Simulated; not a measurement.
Au I, 79 electrons, occupied as [Kr] 4d10 4f14 5s2 5p5 5d10 6s1 6p1 (not the ground configuration). Calculated with a radial shooting solver on a logarithmic mesh with Libxc functionals: Dirac Kohn-Sham, revPBE, spin-unpolarised, spherical densities, finite nucleus; open shells are shared between the two j in proportion to 2j + 1; Fermi nuclear charge, rms radius 5.4371 fm.

Normalised radial functions P(r) = r R(r) (large component), r in bohr:

| r | 5p3/2 |
|---|---|
| 0.003727 | 0.0160 |
| 0.006023 | 0.0365 |
| 0.009733 | 0.0785 |
| 0.01573 | 0.1530 |
| 0.02542 | 0.2500 |
| 0.04141 | 0.2873 |
| 0.06692 | 0.0924 |
| 0.1082 | -0.3145 |
| 0.1748 | -0.2917 |
| 0.2825 | 0.4471 |
| 0.4601 | 0.3208 |
| 0.7436 | -0.8647 |
| 1.202 | -0.9930 |
| 1.942 | -0.3205 |
| 3.139 | -0.0306 |
| 5.113 | -0.0005 |
| 8.263 | 0.0000 |
| 13.35 | 0.0000 |

5p3/2: eigenvalue -61.572 eV, 3 radial nodes at r = 0.0752, 0.215, 0.527 bohr, <r> = 1.09 bohr, 90 % of the charge inside 1.59 bohr.

Run time: the calculation behind this needed 0.14 s on one thread (processor not recorded).
